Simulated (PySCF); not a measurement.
These compounds are isomers of formula C₅H₅NO.

A. 4-Hydroxypyridine (SMILES c1(O)ccncc1)
B. `C=Nc1ccoc1`
C. 3-Hydroxypyridine (SMILES Oc1cccnc1)

Spectrum 1. 13C{1H} NMR (computed): δ 155.9 (CH2), 149.0 (C), 147.1 (CH), 128.9 (CH), 116.2 (CH).

Spectrum 2. 13C{1H} NMR (computed): δ 157.4 (C), 147.0 (CH), 139.7 (CH), 129.3 (CH), 125.5 (CH).

Spectrum 3. 13C{1H} NMR (computed): δ 167.3 (C), 157.3 (CH), 113.7 (CH).

How the numbers were obtained: NMR shieldings at PBE0/pcSseg-1/GIAO, coordinates at the PBE0-D3(BJ)/def2-SVP level, B3LYP/pcJ-1 coupling constants (spin–dipole term left out of most H,H and C,H couplings), in PySCF 2.14 (equivalent nuclei averaged, isolated molecule, one computed conformer, non-relativistic Hamiltonian).

Shifts are taken against calculated references (same method and geometry level): TMS for 13C (σ = 184.41 ppm). Shifts are as computed. Against solution values, carbons near 30 ppm lie about +2 ppm off and those near 130 ppm about +5 ppm. Of 1211 compounds with measured shifts, 218 miss one by over three times the rms of a fit or turn the order of signals round; such compounds aren't used in these exercises.

Which spectrum belongs to which compound?

Results:

1–B, 2–C, 3–A.

- Spectrum 1 (B): 5 13C signals; δC 149.0 is an aromatic carbon bearing nitrogen; δC 155.9 is a C=N carbon.
- Spectrum 2 (C): 5 13C signals; δC 157.4 is an aromatic carbon bearing oxygen; δC 147.0 is an aromatic CH next to a ring nitrogen.
- Spectrum 3 (A): 3 13C signals; δC 167.3 is an aromatic carbon bearing oxygen; δC 157.3 is an aromatic CH next to a ring nitrogen.

Wall-clock times with 12 atoms in the input: PBE0/pcSseg-1 NMR shielding (3 runs), 12 to 13 s each; B3LYP/pcJ-1 indirect spin-spin coupling (3 runs), 31 to 34 s each. They ran on one thread (processor not recorded). This isn't a like-for-like benchmark.
